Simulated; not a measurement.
Compare A (`C[C@H]1[SiH2][C@@H]1Cl`) with its isomer B (`[SiH3]C1(Cl)CC1`).

Program: an electronic-structure code. Geometries: PBE0-D4/def2-TZVP. ΔE: electronic, gas phase. CCSD(T)/CBS is the MP2 limit (def2-TZVPP, def2-QZVPP) plus CCSD(T) − MP2 in def2-TZVPP, frozen cores. DFT in def2-TZVPP. B3LYP here is the variant with VWN-RPA as its local correlation; programs differ in this.

Problem. Which is lower in electronic energy at CCSD(T)/CBS, and by how much? (An estimate is asked.)

Solution. The program gave: B, by 20.6 kJ/mol.

Problem. Give E(B) − E(A) in kJ/mol with CCSD/def2-TZVPP, B3LYP-D4, HF/def2-TZVPP, ωB97M-V, LDA (SPW92), CCSD(T)/def2-TZVPP, B3LYP. (Best estimate.)

Solution. The calculation gave: CCSD/def2-TZVPP -25.2, B3LYP-D4 -20.1, HF/def2-TZVPP -38.4, ωB97M-V -22.3, LDA (SPW92) -11.8, CCSD(T)/def2-TZVPP -23.1, B3LYP -18.3. None reverses the order clearly.

Problem. Does the order hold for the free energy at 298.15 K (harmonic terms from PBE0-D4)? (Best estimate.)

Solution. The program gave: Yes: G(B) − G(A) = -24.8 kJ/mol.

Largest T1 diagnostic: 0.011.

At CCSD(T), def2-SVP lies −11.6 kJ/mol from the extrapolated value and def2-TZVPP −2.5 kJ/mol. From r2SCAN to r2SCAN0 (25 % exact exchange), in def2-TZVPP and without D4, E(B) − E(A) moves by −3.8 kJ/mol.

Wall-clock times of runs on species here (12 atoms): PBE0-D4/def2-TZVPP single point (2 runs), 3.6 to 4.1 s each; B97M-V/def2-TZVPP single point (2 runs), 11 to 13 s each; PBE0-D4/def2-TZVP relaxation (2 runs), 29 to 41 s each; PBE0-D4/def2-TZVP vibrational analysis (2 runs), 3.3 to 11 min each. They ran on 4 threads (processor not recorded). The program was a development build.
